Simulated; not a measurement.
Cm XXVII, 70 electrons, occupied as [Xe] 4f14 5d2.

Method: Dirac Kohn-Sham, LB94 model potential, spin-unpolarised, spherical densities, finite nucleus; open shells fill j = l - 1/2 first; Fermi nuclear charge, rms radius 5.8153 fm; computed with a radial shooting solver on a logarithmic mesh with Libxc functionals.

Energy parts (eV):
part                   energy
kinetic            1063724.99
electron-nucleus  -2160426.89
Hartree             264465.96
(The LB94 potential has no energy functional, so no total or exchange-correlation energy is given.)

Orbitals (lengths in bohr, moments of r in powers of bohr; <r^-3> diverges for s and p1/2; r(90%) holds 90 % of the orbital's charge):
[
 {"orbital": "1s1/2", "occ.": "2", "eigenvalue (eV)": "-129439.5", "<1/r>": "132.5", "<r>": "0.01279", "<r^-3>": "-", "r(90%)": "0.0238", "small-component weight": "1.41e-01"},
 {"orbital": "2s1/2", "occ.": "2", "eigenvalue (eV)": "-25160.41", "<1/r>": "33.87", "<r>": "0.05281", "<r^-3>": "-", "r(90%)": "0.0838", "small-component weight": "3.35e-02"},
 {"orbital": "2p1/2", "occ.": "2", "eigenvalue (eV)": "-24371.04", "<1/r>": "33.93", "<r>": "0.04243", "<r^-3>": "-", "r(90%)": "0.0722", "small-component weight": "3.38e-02"},
 {"orbital": "2p3/2", "occ.": "4", "eigenvalue (eV)": "-19597.24", "<1/r>": "23.99", "<r>": "0.05323", "<r^-3>": "41530", "r(90%)": "0.0866", "small-component weight": "2.80e-02"},
 {"orbital": "3s1/2", "occ.": "2", "eigenvalue (eV)": "-6952.774", "<1/r>": "12.27", "<r>": "0.1377", "<r^-3>": "-", "r(90%)": "0.203", "small-component weight": "1.16e-02"},
 {"orbital": "3p1/2", "occ.": "2", "eigenvalue (eV)": "-6582.219", "<1/r>": "12.21", "<r>": "0.1289", "<r^-3>": "-", "r(90%)": "0.195", "small-component weight": "1.16e-02"},
 {"orbital": "3p3/2", "occ.": "4", "eigenvalue (eV)": "-5469.017", "<1/r>": "9.571", "<r>": "0.1481", "<r^-3>": "10510", "r(90%)": "0.222", "small-component weight": "9.89e-03"},
 {"orbital": "3d3/2", "occ.": "4", "eigenvalue (eV)": "-4874.492", "<1/r>": "9.480", "<r>": "0.1273", "<r^-3>": "1883", "r(90%)": "0.198", "small-component weight": "9.79e-03"},
 {"orbital": "3d5/2", "occ.": "6", "eigenvalue (eV)": "-4653.730", "<1/r>": "8.973", "<r>": "0.1330", "<r^-3>": "1410", "r(90%)": "0.205", "small-component weight": "9.38e-03"},
 {"orbital": "4s1/2", "occ.": "2", "eigenvalue (eV)": "-2304.297", "<1/r>": "5.276", "<r>": "0.2975", "<r^-3>": "-", "r(90%)": "0.426", "small-component weight": "4.29e-03"},
 {"orbital": "4p1/2", "occ.": "2", "eigenvalue (eV)": "-2133.301", "<1/r>": "5.183", "<r>": "0.2946", "<r^-3>": "-", "r(90%)": "0.427", "small-component weight": "4.21e-03"},
 {"orbital": "4p3/2", "occ.": "4", "eigenvalue (eV)": "-1835.077", "<1/r>": "4.275", "<r>": "0.3315", "<r^-3>": "2854", "r(90%)": "0.478", "small-component weight": "3.55e-03"},
 {"orbital": "4d3/2", "occ.": "4", "eigenvalue (eV)": "-1560.293", "<1/r>": "4.113", "<r>": "0.3255", "<r^-3>": "488.6", "r(90%)": "0.481", "small-component weight": "3.36e-03"},
 {"orbital": "4d5/2", "occ.": "6", "eigenvalue (eV)": "-1505.694", "<1/r>": "3.935", "<r>": "0.3361", "<r^-3>": "355.6", "r(90%)": "0.495", "small-component weight": "3.21e-03"},
 {"orbital": "4f5/2", "occ.": "6", "eigenvalue (eV)": "-1145.078", "<1/r>": "3.707", "<r>": "0.3184", "<r^-3>": "91.85", "r(90%)": "0.489", "small-component weight": "2.90e-03"},
 {"orbital": "4f7/2", "occ.": "8", "eigenvalue (eV)": "-1129.981", "<1/r>": "3.641", "<r>": "0.3234", "<r^-3>": "85.51", "r(90%)": "0.495", "small-component weight": "2.83e-03"},
 {"orbital": "5s1/2", "occ.": "2", "eigenvalue (eV)": "-999.7945", "<1/r>": "2.512", "<r>": "0.5853", "<r^-3>": "-", "r(90%)": "0.820", "small-component weight": "1.62e-03"},
 {"orbital": "5p1/2", "occ.": "2", "eigenvalue (eV)": "-927.5037", "<1/r>": "2.427", "<r>": "0.5983", "<r^-3>": "-", "r(90%)": "0.843", "small-component weight": "1.55e-03"},
 {"orbital": "5p3/2", "occ.": "4", "eigenvalue (eV)": "-839.4921", "<1/r>": "2.102", "<r>": "0.6591", "<r^-3>": "861.1", "r(90%)": "0.924", "small-component weight": "1.34e-03"},
 {"orbital": "5d3/2", "occ.": "2", "eigenvalue (eV)": "-727.1129", "<1/r>": "1.960", "<r>": "0.6911", "<r^-3>": "139.3", "r(90%)": "0.980", "small-component weight": "1.21e-03"},
 {"orbital": "5d5/2", "occ.": "0", "eigenvalue (eV)": "-711.6194", "<1/r>": "1.900", "<r>": "0.7075", "<r^-3>": "102.1", "r(90%)": "1.00", "small-component weight": "1.17e-03"},
 {"orbital": "6s1/2", "occ.": "0", "eigenvalue (eV)": "-565.9952", "<1/r>": "1.438", "<r>": "1.002", "<r^-3>": "-", "r(90%)": "1.38", "small-component weight": "7.97e-04"},
 {"orbital": "6p1/2", "occ.": "0", "eigenvalue (eV)": "-532.3895", "<1/r>": "1.393", "<r>": "1.031", "<r^-3>": "-", "r(90%)": "1.42", "small-component weight": "7.67e-04"},
 {"orbital": "6p3/2", "occ.": "0", "eigenvalue (eV)": "-494.9841", "<1/r>": "1.260", "<r>": "1.107", "<r^-3>": "377.6", "r(90%)": "1.53", "small-component weight": "7.01e-04"}
]

The highest occupied level is 5d3/2 at -727.11 eV. The density falls to 0.001 e/bohr^3 at r = 1.54 bohr. For comparison, the ionisation energy in NIST's Atomic Spectra Database is 723 eV (theoretical). In exact Kohn-Sham theory the highest level is minus the ionisation energy, but local and semilocal functionals leave it too shallow, through self-interaction and a potential that decays too fast; potentials with the right tail come closer. The electron density at the nucleus is 8.682e+06 e/bohr^3. Summed over all electrons, <r^2> = 8.828 bohr^2, which gives a Langevin (diamagnetic) susceptibility term of -6.99 x 10^-6 cm^3/mol.

Beside tabulated values, note that spin-unpolarised runs miss the spin-polarisation part of the exchange energy of open shells.

Run time: the run behind this took 0.2 s of wall time on one thread (processor not recorded).
